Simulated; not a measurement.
C2H6Na2⁺, that is (NaMe)2 ring with one electron fewer. The state is a doublet with charge 1. Geometry r2SCAN-D4/def2-SVP, that of the neutral singlet; atoms count from 1.

```xyz
10

Na   -0.605    0.837   -0.853
C    -0.626   -1.615   -1.141
Na    0.630   -0.839    0.843
C     0.620    1.614    1.146
H    -1.648   -1.986   -0.905
H    -0.662   -1.445   -2.242
H    -0.005   -2.540   -1.084
H     1.569    1.482    1.716
H     0.829    2.557    0.590
H    -0.101    1.935    1.930
```

**Question.** Estimate the Mulliken populations from the PBE0/def2-TZVP orbitals of the program.

**Answer.** 
```
atom  charge (e)  spin (α − β)
 Na1        0.71         -0.02
  C2       -0.79          0.53
 Na3        0.71         -0.02
  C4       -0.79          0.53
  H5        0.21          0.00
  H6        0.19          0.00
  H7        0.19          0.00
  H8        0.19          0.00
  H9        0.19          0.00
 H10        0.21          0.00
```
Mulliken values depend strongly on the basis.

**Question.** Where does the spin sit?

**Answer.** Summed by element: Na -0.05, C 1.06, H -0.01, of 1 unpaired in all. Largest on single atoms: C4 0.53, C2 0.53, Na1 -0.02.
